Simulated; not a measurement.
Input:

Input:
```yaml
crystal:
  periodic: [false, false, false]
  atoms:
    - {symbol: Ta, position_ang: [0.10912941, -0.22170899, 0.09238721]}
    - {symbol: O, position_ang: [1.87134215, -0.33467951, -0.07790594]}
    - {symbol: O, position_ang: [-0.42859544, -0.72300836, 1.70691711]}
    - {symbol: Cl, position_ang: [-1.14755414, 1.44977994, -1.16331506]}
basis:
  gaussian:
    orbitals: def2-TZVPD
hamiltonian:
  xc: {name: wB97X}
```

Question: What final total energy does it print?

Answer: -667.84280 Eh (wB97X/def2-TZVPD). The basis has 169 functions.
